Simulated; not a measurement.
Results of a calculation; reference values are marked as such.
Ts I, 117 electrons, occupied as [Rn] 5f14 6d10 7s2 7p5 (a chosen configuration; the ground configuration is not known). Level of theory: Dirac Kohn-Sham, PBE, spin-unpolarised, spherical densities, finite nucleus; open shells fill j = l - 1/2 first; Fermi nuclear charge, rms radius 6.13 fm (estimated from 0.836 A^(1/3) + 0.57 fm) (a radial shooting solver on a logarithmic mesh with Libxc functionals).

Unscreened Slater integrals over Kohn-Sham orbitals (hartree). Large and small components are both included.

integral,value
"F0(7p3/2,7p3/2)",0.28429
"F2(7p3/2,7p3/2)",0.15179
"F0(7p3/2,7p1/2)",0.32692
"G2(7p3/2,7p1/2)",0.13496
"F0(7p3/2,7s1/2)",0.33988
"G1(7p3/2,7s1/2)",0.13062
"F0(7p3/2,6d5/2)",0.35478
"F2(7p3/2,6d5/2)",0.11057
"G1(7p3/2,6d5/2)",0.039720
"G3(7p3/2,6d5/2)",0.033576
"F0(7p1/2,7p1/2)",0.40704
"F0(7p1/2,7s1/2)",0.43701
"G1(7p1/2,7s1/2)",0.29436
"F0(7p1/2,6d5/2)",0.47694
"G3(7p1/2,6d5/2)",0.11009
"F0(7s1/2,7s1/2)",0.47639
"F0(7s1/2,6d5/2)",0.53429
"G2(7s1/2,6d5/2)",0.18676
"F0(6d5/2,6d5/2)",0.64503
"F2(6d5/2,6d5/2)",0.34706
"F4(6d5/2,6d5/2)",0.23549

The calculation behind this took 0.23 s on one thread (processor not recorded).
